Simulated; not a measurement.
Compare A (`C[Si](F)([SiH3])S`) with its isomer B (`FC[SiH]([SiH3])S`).

Calculated with an electronic-structure code (gas phase, PBE0-D4/def2-TZVP geometries, no zero-point term in ΔE). CBS: MP2 limit from def2 TZ/QZ plus the TZ coupled-cluster correction, frozen cores. DFT in def2-TZVPP. B3LYP here is the variant with VWN-RPA as its local correlation; programs differ in this. Each species was taken in one conformer, which may not be the lowest.

A:

```xyz
12

C     1.285   -1.386   -0.021
Si    0.508    0.284   -0.248
F     0.929    0.843   -1.696
Si   -1.830    0.327   -0.137
S     1.310    1.534    1.283
H     0.979   -2.059   -0.825
H     2.375   -1.307   -0.038
H     0.984   -1.826    0.932
H    -2.269   -0.325    1.126
H    -2.297    1.740   -0.134
H    -2.449   -0.385   -1.288
H     0.472    2.557    1.047
```

B:

Z-matrix (Å, degrees):
```
C
Si 1 1.899
F 1 1.391 2 109.3
H 1 1.095 2 111.6 3 -119.7
H 1 1.095 2 111.1 3 119.5
S 2 2.149 1 103.7 3 -176.4
Si 2 2.339 1 111.2 3 -57.7
H 2 1.489 1 109.0 3 65.2
H 6 1.343 2 94.6 1 171.5
H 7 1.487 2 109.3 1 -49.6
H 7 1.489 2 108.7 1 -168.2
H 7 1.487 2 111.6 1 71.7
```

**Question.** Which isomer does CCSD(T)/CBS put lower? Give the gap. (An estimate is asked.)

**Answer.** The program gave: A, by 62.8 kcal/mol.

**Question.** Give E(B) − E(A) in kcal/mol with B3LYP, B3LYP-D4, ωB97M-V, CCSD/def2-TZVPP, r2SCAN-D4, HF/def2-TZVPP, B2PLYP. (An estimate is asked.)

**Answer.** Computed: B3LYP 60.3, B3LYP-D4 60.7, ωB97M-V 61.7, CCSD/def2-TZVPP 61.9, r2SCAN-D4 62.2, HF/def2-TZVPP 61.3, B2PLYP 62.0. None reverses the order clearly.

Largest T1 diagnostic: 0.012.

From PBE to PBE0 (25 % exact exchange), in def2-TZVPP and without D4, E(B) − E(A) moves by +1.4 kcal/mol.

Wall-clock times of runs on species here (12 atoms): PBE0-D4/def2-TZVPP single point (2 runs), 3.8 to 4.4 s each; r2SCAN-D4/def2-TZVPP single point (2 runs), 5.5 to 6.5 s each; B97M-V/def2-TZVPP single point, 13 s; wB97M-V/def2-TZVPP single point (2 runs), 14 to 16 s each; PBE0-D4/def2-TZVP vibrational analysis, 3.3 min; CCSD(T)/def2-TZVPP single point (2 runs), 3.6 to 4.2 min each. They ran on 4 threads of Arm Neoverse V2. The hosts were shared, so the times are rough. The program was a development build.
